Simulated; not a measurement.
Candidate structures and what became of them. Silole, drawn as C1=C[SiH2]C=C1. Multiplicity 1 throughout.

Atoms are numbered as in this geometry, which each start damages in one way:

```xyz
11

C     -1.0290     0.7839    -0.3675
C      0.2107     1.2772    -0.2680
Si     1.3917    -0.0968     0.2666
C     -0.0728    -1.2869     0.2959
C     -1.1844    -0.6307    -0.0568
H     -1.8961     1.3629    -0.6586
H      0.4416     2.3096    -0.4755
H      1.9901     0.1274     1.5841
H      2.3916    -0.4293    -0.7495
H     -0.0781    -2.3341     0.5482
H     -2.1651    -1.0832    -0.1191
```
Charge 0, spin multiplicity 1.

The numbers are results of PBE0/def2-TZVP, restricted as run, not measurements.

|  | start | first stationary point | final structure | point group | ΔE (kcal/mol) |
|---|---|---|---|---|---|
| A | all coordinates scaled by 1.25 | minimum | same bonds | C2v | 0.0 |
| B | bond C1-H6 stretched by 0.9 A | minimum | same bonds | C2v | 0.0 |
| C | positions of C2 and Si3 exchanged | minimum | C1=CC[SiH]=C1 | Cs | 17.1 |
| D | all coordinates scaled by 0.88 | minimum | same bonds | C2v | 0.0 |
| E | positions of Si3 and C4 exchanged | minimum | C1=CC[SiH]=C1 | Cs | 17.1 |

ΔE is the electronic energy of the final structure above the lowest one found. Bonds are judged by distance (1.2 times the sum of covalent radii, 1.32 for bridging hydrogen, 1.5 where pieces are held stiffly; atoms across a flat four-ring of two O, N, S or halogen bridges, and doubly bridged s-block atoms, are not joined). An optimiser finds the nearest stationary point, so a lower structure may exist.
